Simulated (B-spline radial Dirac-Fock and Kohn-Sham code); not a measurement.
## Widths and yields of inner-shell holes in Ni³⁺

System: Ni³⁺, configuration [Ar] 3d7, inside a Watson sphere of charge -3 and radius 3 Å (a model of the Madelung potential; inside it an electron's potential energy is raised by 14.4 eV).

The run's input, task.json:

```json
{"items": [{
  "Z": 28,
  "q": 3,
  "cfg": [[1, 0, 2], [2, 0, 2], [2, 1, 6], [3, 0, 2], [3, 1, 6], [3, 2, 7]],
  "A": 58,
  "rrms": 3.7757,
  "watson": [-3, 3.0],
  "do": ["binding", "quiet", "decay"],
  "holes": ["K", "L1", "L2", "L3", "M1", "M2", "M3"]
}]}
```

Launch: `python xray_run.py task.json out`

These are calculated numbers from an atomic code on a B-spline grid; the model is one-electron (LDA, Dirac) transition rates at Dirac-Fock energies.

Partial widths are in eV. Coster-Kronig decay leaves a hole in the same principal shell; its rates are the weakest part of the model, often 1.5 to 2.5 times too large and more for N holes. Holes without an open Auger channel, or with an unreliable SCF state, are not listed.

| hole | radiative | Auger | Coster-Kronig | total | fluorescence yield | lifetime (fs) |
| --- | --- | --- | --- | --- | --- | --- |
| 1s | 0.571 | 0.798 | 0 | 1.37 | 0.417 | 0.481 |
| 2s | 0.00435 | 0.378 | 6.66 | 7.04 | ? | ? |
| 2p1/2 | 0.00423 | 0.527 | 0 | 0.531 | 0.00797 | 1.24 |
| 2p3/2 | 0.00418 | 0.541 | 0 | 0.545 | 0.00767 | 1.21 |
| 3s | 3.76e-05 | 0 | 0.151 | 0.151 | 0.000250 | 4.37 |
| 3p1/2 | 6.85e-05 | 0 | 1.74 | 1.74 | 3.93e-05 | 0.378 |
| 3p3/2 | 6.41e-05 | 0 | 1.71 | 1.71 | 3.75e-05 | 0.385 |

Q: What are the fluorescence yield and the lifetime of the 2s hole?

A: The yield is the radiative width over the total, 0.000617, and the lifetime is ħ/Γ = 0.0934 fs.
